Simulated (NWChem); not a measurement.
|  | SMILES | formula | geometry optimised at |
|---|---|---|---|
| A | [F][Nb]([F])([F])([F])[F] | NbF5 | PBE0/def2-SVP |
| B | [NH2][AlH][NH2] | AlN2H5 | PBE0/def2-SVP |
| C | [NH2][Al]([NH2])[Cl] | AlN2H4Cl | PBE0/def2-SVP |
| D | [NH2][Al]([NH2])[Br] | AlN2H4Br | PBE0/def2-SVP |

Question: Rank by static isotropic polarisability, lowest first, as NWChem gives it at B3LYP/def2-SVPD; def2 core potentials past Kr. Flexible species stand in one conformer each, which need not be the lowest.

Answer: A (41.2 bohr³), B (45.9 bohr³), C (55.7 bohr³), D (63.8 bohr³)
